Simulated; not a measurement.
Family: cubic cages (RSiO1.5)8. Isolated molecules, 0 K electronic values unless said otherwise. Each species was relaxed from one start; no search for lower structures was made at this level. Multiplicities of some members were assumed. All members: neutral, multiplicity 1. Level: PBE-D3(BJ)/def2-SVP.  The removal energy is E(N − 1 electrons) − E(N electrons) at the parent's geometry; ε(HOMO) is measured against the vacuum level.

| species | −ε(HOMO) (eV) | vertical ionisation energy (Delta-SCF) (eV) |
|---|---|---|
| (NH2SiO1.5)8 cube | 5.53 | 7.17 |
| (C2H5SiO1.5)8 cube | 6.52 | 8.27 |
| (CH2=CHSiO1.5)8 cube | 6.57 | 8.00 |
| (OCH3SiO1.5)8 cube | 6.66 | 8.19 |
| (SiH3SiO1.5)8 cube | 7.09 | 8.52 |
| (OHSiO1.5)8 cube | 7.17 | 8.97 |
| (ClSiO1.5)8 cube | 8.01 | 9.60 |
| (CF3SiO1.5)8 cube | 8.54 | withheld |

**Question.** Fit vertical ionisation energy (Delta-SCF) = a + b·x to the 7 complete rows by least squares, with x = −ε(HOMO) in eV. Give a, b and the rms residual, and predict the withheld value.

**Answer.** Means of the 7 rows: x̄ = 6.7929, ȳ = 8.3886 eV. Σ(x − x̄)² = 3.4485 and Σ(x − x̄)(y − ȳ) = 3.417, so b = 0.991 and a = ȳ − b·x̄ = 1.657 eV. The rms residual is 0.134 eV. At x = 8.54 the line gives 10.12 eV, outside the range of the fitted rows. The run for (CF3SiO1.5)8 cube gave 10.05 eV, so the line is off by 0.07 eV, within twice the rms residual.

Codes: unnamed code.
